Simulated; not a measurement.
Wavefunction ladder for CH$_{4}$F$_{2}$O$_{2}$Si (`OC(F)O[SiH2]F`)

Z-matrix (Å, degrees):
```
C
F 1 1.382
O 1 1.377 2 107.7
O 1 1.351 2 110.5 3 121.3
H 1 1.092 2 106.9 3 -120.9
Si 3 1.644 1 127.5 2 -48.0
H 4 0.965 1 108.3 2 -73.9
F 6 1.593 3 109.1 1 -57.6
H 6 1.475 3 112.2 1 61.3
H 6 1.474 3 105.0 1 -174.5
```

Charge 0, multiplicity 1. Geometry: relaxed with PBE0-D4/def2-TZVP. It is one conformer, not always the lowest. Frozen core, restricted reference, the Gaussian-basis code of the program. CBS rows extrapolate triple and quadruple zeta; past MP2 they add the triple-zeta difference.

```csv
basis,HF (Eh),MP2 corr.
def2-TZVPP,-678.04516,-1.25180
def2-QZVPP,-678.07274,-1.35994
```

Estimate the CCSD correlation energy and the (T) correction in each basis where they were run (hartree).


| basis | CCSD corr. | (T) |
| --- | --- | --- |
| def2-TZVPP | -1.27382 | -0.04233 |
| CBS(def2) | -1.46206 | as TZ |

Wall times of runs on this molecule (10 atoms): PBE0-D4/def2-TZVPP single point, 2.2 s; MP2/def2-QZVPP single point, 21 s; PBE0-D4/def2-TZVP relaxation, 35 s. They ran on 4 threads of Intel Xeon Platinum 8488C. The hosts were shared with other jobs. The program was a development build.
